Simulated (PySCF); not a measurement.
Species: TcMe(CO)5, C6H3O5Tc (singlet state).
Geometry (PBE0-D3(BJ)/def2-SVP, Å), atoms numbered from 1 in this order:
```
atom  x, y, z in Å
Tc1    0.007   -0.011   -0.476
C2    -0.026    0.010    1.786
H3     0.963    0.252    2.199
H4    -0.332   -0.965    2.191
H5    -0.736    0.762    2.161
C6     0.017   -0.009   -2.437
O7     0.021   -0.002   -3.581
C8     1.981   -0.008   -0.300
O9     3.109   -0.007   -0.141
C10   -1.969   -0.022   -0.306
O11   -3.097   -0.029   -0.147
C12    0.004    1.963   -0.299
O13    0.004    3.091   -0.138
C14    0.012   -1.987   -0.312
O15    0.011   -3.115   -0.158
```

Method: PySCF 2.14.0, PBE0-D3(BJ)/def2-SVP geometry optimisation, gas phase, def2 core potentials past Kr.

Question: Which atoms are bound to Tc1, and at what distances?

Answer: 6 atoms: C6 1.960 Å, C8 1.982 Å, C12 1.982 Å, C14 1.983 Å, C10 1.983 Å, C2 2.263 Å. The nearest atom not counted as bound is H5, at 2.85 Å (others tie with it).

Question: List the angles at Tc1.

Answer: 
```json
{"angle": "C2–Tc1–C6", "degrees": "179.2", "distance of the outer atoms (Å)": "4.22"}
{"angle": "C12–Tc1–C14", "degrees": "170.1", "distance of the outer atoms (Å)": "3.95"}
{"angle": "C8–Tc1–C10", "degrees": "170.0", "distance of the outer atoms (Å)": "3.95"}
{"angle": "C6–Tc1–C10", "degrees": "95.2", "distance of the outer atoms (Å)": "2.91"}
{"angle": "C6–Tc1–C12", "degrees": "95.1", "distance of the outer atoms (Å)": "2.91"}
{"angle": "C6–Tc1–C14", "degrees": "94.8", "distance of the outer atoms (Å)": "2.90"}
{"angle": "C6–Tc1–C8", "degrees": "94.8", "distance of the outer atoms (Å)": "2.90"}
{"angle": "C10–Tc1–C12", "degrees": "89.8", "distance of the outer atoms (Å)": "2.80"}
{"angle": "C8–Tc1–C12", "degrees": "89.5", "distance of the outer atoms (Å)": "2.79"}
{"angle": "C8–Tc1–C14", "degrees": "89.5", "distance of the outer atoms (Å)": "2.79"}
{"angle": "C10–Tc1–C14", "degrees": "89.4", "distance of the outer atoms (Å)": "2.79"}
{"angle": "C2–Tc1–C14", "degrees": "85.8", "distance of the outer atoms (Å)": "2.90"}
{"angle": "C2–Tc1–C8", "degrees": "85.7", "distance of the outer atoms (Å)": "2.90"}
{"angle": "C2–Tc1–C12", "degrees": "84.3", "distance of the outer atoms (Å)": "2.86"}
{"angle": "C2–Tc1–C10", "degrees": "84.2", "distance of the outer atoms (Å)": "2.86"}
```

Question: What is the shape at Tc1?

Answer: Distorted octahedral: the three widest angles are 179.2°, 170.1° and 170.0°, the others run from 84.2° to 95.2°. The Tc–C distances aren't all alike: 1.960 to 2.263 Å.

Question: What are the other bond lengths?

Answer: C6–O7 1.144 Å; C8–O9 and 3 like bonds 1.139 Å. (A selection.)

Question: Give some angles away from the centre.

Answer: Tc1–C6–O7 179.7°, Tc1–C8–O9 177.1°.

Charge 0, singlet. PBE0-D3(BJ)/def2-SVP frequencies: not computed here.

Time and hardware: a run of the PBE0-D3(BJ)/def2-SVP geometry optimisation behind this (15 atoms in its input) took 4.3 min (wall time) on one thread of Arm Neoverse V2, with a peak memory of 1.2 GiB. The host was shared, so the time is rough.
